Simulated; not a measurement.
Results of a calculation; reference values are marked as such.
Gd4+, 60 electrons, occupied as [Xe] 4f6 (the NIST ground configuration).

Code: a radial shooting solver on a logarithmic mesh with Libxc functionals. Model: scalar-relativistic Kohn-Sham, SCAN, spin-polarised, spherical densities, finite nucleus; open shells are filled with parallel spins first (spin-orbit coupling, left out, can overturn this in heavy ions); meta-GGA in the generalised Kohn-Sham scheme; Fermi nuclear charge, rms radius 5.1569 fm.

Energy parts (eV):
total: -306655.45
kinetic: 329269.08
electron-nucleus: -745251.39
Hartree: 116090.15
exchange-correlation: -6763.29

Orbitals (lengths in bohr, moments of r in powers of bohr; r(max) is where P^2 peaks):
| orbital | occ. | eigenvalue (eV) | <r> | r(max) |
|---|---|---|---|---|
| 1s down | 1 | -50215.09 | 0.02191 | 0.01392 |
| 1s up | 1 | -50215.09 | 0.02191 | 0.01392 |
| 2s up | 1 | -8352.024 | 0.09323 | 0.07892 |
| 2s down | 1 | -8351.918 | 0.09323 | 0.07892 |
| 2p up | 3 | -7433.341 | 0.08237 | 0.06396 |
| 2p down | 3 | -7433.265 | 0.08237 | 0.06396 |
| 3s up | 1 | -1899.094 | 0.2441 | 0.2239 |
| 3s down | 1 | -1896.102 | 0.2438 | 0.2238 |
| 3p up | 3 | -1612.453 | 0.2429 | 0.2199 |
| 3p down | 3 | -1609.372 | 0.2426 | 0.2198 |
| 3d up | 5 | -1234.035 | 0.2215 | 0.1804 |
| 3d down | 5 | -1231.534 | 0.2211 | 0.1802 |
| 4s up | 1 | -426.1611 | 0.5516 | 0.5156 |
| 4s down | 1 | -419.3004 | 0.5521 | 0.5153 |
| 4p up | 3 | -330.9556 | 0.5831 | 0.5377 |
| 4p down | 3 | -324.0836 | 0.5839 | 0.5374 |
| 4d up | 5 | -198.9972 | 0.6318 | 0.5579 |
| 4d down | 5 | -191.9924 | 0.6342 | 0.5578 |
| 5s up | 1 | -93.2145 | 1.286 | 1.171 |
| 5s down | 1 | -90.8031 | 1.311 | 1.192 |
| 5p up | 3 | -68.5523 | 1.459 | 1.316 |
| 5p down | 3 | -66.6656 | 1.486 | 1.329 |
| 4f up | 6 | -55.9347 | 0.7915 | 0.5585 |

The highest occupied level is 4f up at -55.935 eV. The spin density at the nucleus is 3.41 e/bohr^3 (1s 0.03, 2s -1.48, 3s -21.52, 4s 7.25, 5s 19.12). The density falls to 0.001 e/bohr^3 at r = 3.08 bohr. Spin moment in Bohr magnetons: 6. The electron density at the nucleus is 6.58e+05 e/bohr^3 (large components only). Summed over all electrons, <r^2> = 31.93 bohr^2, which gives a Langevin (diamagnetic) susceptibility term of -25.3 x 10^-6 cm^3/mol.

Empty levels of this run are not shown, since the potential may be unsettled where no density lies.

Time and hardware: the run behind this took 0.24 s on one thread (processor not recorded).
